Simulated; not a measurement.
H$_{5}$OSbSeSi (`[OH][SbH][SiH2][SeH]`). The species carries charge 0 and has multiplicity 1. Sb: def2 effective core potential.

```xyz
9

O    -0.036   -0.202    1.937
Sb    0.189   -1.601    0.539
Si    0.361    0.165   -1.353
Se   -0.611    2.062   -0.566
H     0.586   -0.346    2.655
H    -1.495   -1.726    0.262
H    -0.353   -0.307   -2.570
H     1.788    0.374   -1.723
H    -0.430    1.581    0.820
```

Problem. List the harmonic frequencies (cm⁻¹, unscaled) at PBE0-D4/def2-TZVP. (Estimate.)

Solution. Computed: 39, 95, 148, 188, 294, 317, 388, 421, 562, 577, 610, 660, 708, 800, 930, 943, 1956, 2200, 2217, 2346, 3883.

Problem. Is this a minimum?

Solution. Yes, all 21 modes are real.

Problem. Give the ideal-gas thermochemistry at 298.15 K and 1 bar (rigid rotor, harmonic oscillator; point group C1, symmetry number 1).

Solution. Zero-point energy 121.3 kJ/mol; H(298) − E = 144.8 kJ/mol; entropy 390.2 J/(mol·K), of which translation 177.7, rotation 124.4, vibration 88.1; G(298) − E = 28.5 kJ/mol. Modes under 100 cm⁻¹ are hindered rotations or soft bends, so the harmonic entropy is rough.

Problem. Rotational constants (cm⁻¹)?

Solution. 0.1331, 0.02197, 0.01934.

Wall times of runs on this molecule (9 atoms): PBE0-D4/def2-TZVP relaxation, 33 s; PBE0-D4/def2-TZVP vibrational analysis, 79 s. They ran on 4 threads of AMD EPYC 9R45. The hosts were shared with other jobs. The program was a development build.
